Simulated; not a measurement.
H₄Al₂Br₄N₂, singlet, geometry from GFN2-xTB (such geometries of metal compounds can be far from the true shape). Base run: B3LYP/3-21G.

The input:
Input:
```yaml
crystal:
  periodic: [false, false, false]
  atoms:
    - {symbol: Al, position_ang: [1.39388272, -0.03933318, -0.06067796]}
    - {symbol: Al, position_ang: [-1.39334171, 0.03951266, 0.07194146]}
    - {symbol: N, position_ang: [0.03942794, 1.40161645, -0.00465320]}
    - {symbol: H, position_ang: [0.01825740, 2.02303642, -0.81903963]}
    - {symbol: H, position_ang: [0.09563557, 2.02841599, 0.80399711]}
    - {symbol: Br, position_ang: [2.51534429, -0.03656274, 1.88518631]}
    - {symbol: Br, position_ang: [2.28472899, -0.09935399, -2.12116057]}
    - {symbol: N, position_ang: [-0.03755230, -1.40099420, 0.04370314]}
    - {symbol: H, position_ang: [-0.09356366, -2.04801947, -0.74879749]}
    - {symbol: H, position_ang: [-0.01506056, -2.00168501, 0.87353261]}
    - {symbol: Br, position_ang: [-2.32318790, 0.10031112, 2.11540937]}
    - {symbol: Br, position_ang: [-2.47761199, 0.03536455, -1.89456277]}
basis:
  gaussian:
    orbitals: 3-21G.json
hamiltonian:
  xc: b3lyp
```
The basis file holds 3-21G in the JSON format of the Basis Set Exchange.

Variants of this job, named by their change:

| change | basis functions | E (Eh) | core-seconds (rough) |
|---|---|---|---|
| base | 144 | -10841.16992 | 6 |
| basis = STO-3G | 104 | -10773.94676 | 4 |
| basis = pcseg-0 | ___ | ___ | 6 |
| basis = 6-31G | 168 | -10892.39304 | 10 |
| basis = pc-1 | 192 | -10893.65672 | 20 |
| basis = cc-pVDZ | 192 | -10893.87635 | 20 |
| basis = def2-SVP | 212 | -10892.51431 | 10 |
| basis = 6-31G* | ___ | ___ | 20 |

Problem. Fill in the missing entries.

Solution. 
- basis = pcseg-0, basis functions: 140
- basis = pcseg-0, E (Eh): -10880.78958
- basis = 6-31G*, basis functions: 216
- basis = 6-31G*, E (Eh): -10892.76052

Totals compare only among sets that treat the same electrons; sets with core potentials leave the core out.
